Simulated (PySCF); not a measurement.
## Removing an electron from Ag(CO)(SiH3)

Ag(CO)(SiH3), CH₃AgOSi (singlet state).
Cartesian coordinates in Å at the PBE0-D3(BJ)/def2-SVP level; atoms count from 1:
```xyz
7
CH3AgOSi angstrom
Ag     0.0047   -0.0494    0.8724
C      0.0300   -0.0520    2.9996
O      0.0448   -0.0111    4.1240
Si    -0.0159    0.0150   -1.5518
H      1.3088    0.4014   -2.1493
H     -1.0058    0.9993   -2.1108
H     -0.3667   -1.3034   -2.1842
```

Level: CAM-B3LYP/def2-SVPD (PySCF). Frontier orbitals with their largest atomic shares (Löwdin; up to four atoms above 4 %):

```tsv
orbital	ε (eV)	main atoms
HOMO−3	-11.09	Ag1 78 %, C2 11 %, Si4 5 %
HOMO−2	-10.01	Si4 42 %, H6 31 %, H7 15 %, H5 6 %
HOMO−1	-10.01	Si4 42 %, H5 29 %, H7 20 %, Ag1 6 %
HOMO	-7.65	?
LUMO	-1.46	C2 44 %, O3 29 %, Ag1 23 %
LUMO+1	-1.46	C2 44 %, O3 29 %, Ag1 23 %
LUMO+2	0.87	Ag1 61 %, Si4 18 %, C2 9 %
```

Q: What vertical ionisation energy does ΔSCF give, and how far is −ε(HOMO) from it?

A: ΔSCF: 8.47 eV (817 kJ/mol; threshold wavelength 146 nm); ⟨S²⟩ of the doublet left behind is 0.754, against 0.75 for a pure doublet. −ε(HOMO) is 7.65 eV, 0.82 eV below it. In exact Kohn–Sham theory the two would be equal; CAM-B3LYP (range-separated hybrid) falls short of its own ΔSCF value by 10 %. Holes in the HOMO−1 and HOMO−2 were tried too where these lie within 1.2 eV of the HOMO; the lowest converged state counts.

Q: On which atoms does the HOMO lie?

A: Si4 (silicon bonded to Ag and 3 H) 43 %, Ag1 (silver bonded to C and Si) 36 %, H6 (hydrogen on silicon) 6 %, H5 (hydrogen on silicon) 6 %. The HOMO−1 lies 2.36 eV lower.

Q: And the vertical electron affinity, the fundamental gap, Mulliken's electronegativity and the hardness (with the factor ½)?

A: EA = 0.58 eV by ΔSCF (−ε(LUMO) = 1.46 eV). IE − EA = 7.89 eV against an orbital gap of 6.19 eV; (IE + EA)/2 = 4.53 eV; (IE − EA)/2 = 3.95 eV. Parr's electrophilicity index (IE + EA)²/[8(IE − EA)] is 1.30 eV.

Q: What total energies stand behind the ΔSCF value?

A: E(N) = -551.32880 Eh and E(N − 1) = -551.01764 Eh at the same geometry, 0.31116 Eh apart. With one more electron, E(N + 1) = -551.35012 Eh.

Q: Shift the occupied levels rigidly so that −ε(HOMO) equals the ΔSCF value. What binding energies result?

A: The shift is +0.82 eV: HOMO 8.47, HOMO−1 10.83, HOMO−2 10.83, HOMO−3 11.91 eV. A rigid shift is only a rough guide to the deeper ionisations.

Q: With α = 79.5 au, estimate the like-pair dispersion coefficient by London's formula C6 = (3/4)α²I.

A: I = 0.3112 Eh, so C6 ≈ 1470 au, a rough estimate.

Isolated species at its PBE0-D3(BJ)/def2-SVP geometry, gas phase. Atoms past krypton carry effective core potentials; spin–orbit coupling is left out.

Cost: the TDDFT CAM-B3LYP/def2-SVPD run behind this (7 atoms in its input) took 29 s on one thread (processor not recorded).
